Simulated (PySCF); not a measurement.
A PySCF script (with the pyscf-properties extension) for the NMR shieldings of SMILES C=C[CH2][Ge@@H]([CH3])[SiH2]Br, C$_{4}$H$_{11}$BrGeSi, on a GFN2-xTB geometry:

```python
import basis_set_exchange as bse
import numpy as np
from pyscf import gto, dft
from pyscf.prop import nmr

atoms = """
C     1.980617    1.545398    0.424480
C     1.776463    0.370355   -0.147148
C     0.846751    0.142912   -1.284235
Ge   -0.894180   -0.580721   -0.598751
C    -0.608288   -2.358996    0.221373
Si   -1.839550    0.932596    0.923208
Br   -1.899874    2.923029   -0.058507
H     1.502110    2.442053    0.063238
H     2.649149    1.663452    1.260481
H     2.276658   -0.512512    0.233354
H     1.270768   -0.569497   -1.992153
H     0.655994    1.078209   -1.811953
H    -1.795592   -0.794355   -1.811608
H    -0.152626   -3.044364   -0.487980
H     0.050621   -2.281445    1.083025
H    -1.545078   -2.797625    0.555761
H    -3.231093    0.685694    1.286968
H    -1.051609    1.162132    2.128789
"""
names = dict.fromkeys(["C", "Ge", "Si", "Br", "H"], "pcSseg-1")
basis = {el: gto.basis.parse(bse.get_basis(n, elements=[el], fmt="nwchem")) for el, n in names.items()}
mol = gto.M(atom=atoms, basis=basis, charge=0, verbose=0)
mf = dft.RKS(mol, xc="PBE0")
mf.grids.level = 2
mf.grids.alignment = dft.numint.BLKSIZE   # the property module wants whole blocks of grid points
mf.conv_tol = 1e-9
mf.kernel()

calc = nmr.RKS(mf)   # GIAO
C = mf.mo_coeff
Co = C[:, mf.mo_occ > 0]
resp = mf.gen_response(singlet=True, hermi=2)
def vind(x):   # induced exchange potential for any number of trial vectors
    d = np.einsum("pi,xij,qj->xpq", C, 2 * x.reshape(-1, C.shape[1], Co.shape[1]), Co, optimize=True)
    return np.einsum("xpq,pi,qj->xij", resp(d - d.transpose(0, 2, 1)), C, Co, optimize=True).ravel()
mo1, _ = nmr.rhf.solve_mo1(calc, with_cphf=vind)
sigma = calc.kernel(mo1)
for i, s in enumerate(sigma):   # ppm
    print("%2d %-2s %9.2f" % (i, mol.atom_pure_symbol(i), np.trace(s) / 3))
```

Q: What are the results?

A: 
```
 0 C      65.30
 1 C      43.74
 2 C     162.95
 3 Ge   1475.35
 4 C     193.50
 5 Si    383.38
 6 Br   2894.11
 7 H      26.07
 8 H      26.38
 9 H      25.45
10 H      29.79
11 H      29.21
12 H      27.26
13 H      31.36
14 H      31.34
15 H      31.54
16 H      26.45
17 H      26.36
```

These numbers come from an equivalent density-fitted implementation of the same equations, which agrees with the script to about 0.01 ppm for H and up to a few tenths of a ppm for heavy atoms, so last digits may differ.

Relativistic effects, spin–orbit coupling among them, are left out; they matter for Br, Ge and for the light atoms bonded to it.

Size and cost of the density-fitted run: 229 basis functions, 96 s wall time on 1 thread of an Arm Neoverse N1, shared host; peak memory 1.1 GiB.
